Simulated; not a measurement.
Reaction (redistribution): `N[SiH2][GaH2]` + `[SiH3]CCSS` → `[SiH3]C[CH2][GaH2]` + `N[SiH2]SS`

Calculated with an electronic-structure code (gas phase, PBE0-D4/def2-TZVP geometries, no zero-point term in ΔE). CBS: MP2 limit from def2 TZ/QZ plus the TZ coupled-cluster correction, frozen cores. Functionals use def2-TZVPP. B3LYP here is the variant with VWN-RPA as its local correlation; programs differ in this. For Ga outer-core shells are correlated without core-valence functions, which leaves a few kJ/mol of doubt a bond. Scalar relativity is left out up to krypton. One conformer a species, not always the lowest.

```json
{"level": "r2SCAN-D4", "ΔE (kJ/mol)": "-82.6"}
{"level": "B3LYP-D4", "ΔE (kJ/mol)": "-74.9"}
{"level": "B2PLYP", "ΔE (kJ/mol)": "-79.7"}
{"level": "r2SCAN", "ΔE (kJ/mol)": "-82.6"}
{"level": "B3LYP", "ΔE (kJ/mol)": "-73.0"}
{"level": "SCS-MP2/def2-TZVPP", "ΔE (kJ/mol)": "-85.7"}
{"level": "CCSD/def2-TZVPP", "ΔE (kJ/mol)": "-82.3"}
{"level": "MP2/CBS(def2)", "ΔE (kJ/mol)": "-93.7"}
```

Problem. What does CCSD(T)/CBS give? (Estimate.)

Solution. Computed: -86.2 kJ/mol. The listed levels differ from it by 3.6, 11.3, 6.5, 3.6, 13.2, 0.5, 3.9, -7.5 kJ/mol.

Largest T1 diagnostic among the species: 0.012.

In def2-TZVPP, CCSD(T) changes the Hartree–Fock value by −11.2 kJ/mol (the triples alone add −1.4 kJ/mol) and MP2 changes it by −18.7 kJ/mol. From PBE to PBE0 (25 % exact exchange), in def2-TZVPP and without D4, ΔE moves by −3.1 kJ/mol.

CCSD(T)/CBS has its own doubt, a few kJ/mol and more with outer-core shells, so smaller differences from it don't rank the levels.

Wall times of runs on species here (9 to 13 atoms): PBE0-D4/def2-TZVPP single point (4 runs), 3 to 6 s each; r2SCAN-D4/def2-TZVPP single point (4 runs), 4.7 to 8 s each; PBE0-D4/def2-TZVP relaxation (4 runs), 38 to 65 s each; CCSD(T)/def2-TZVPP single point (4 runs), 72 s to 6 min each. They ran on 2 to 4 threads of Arm Neoverse V1 or Arm Neoverse V2. The hosts were shared with other jobs. The program was a development build.
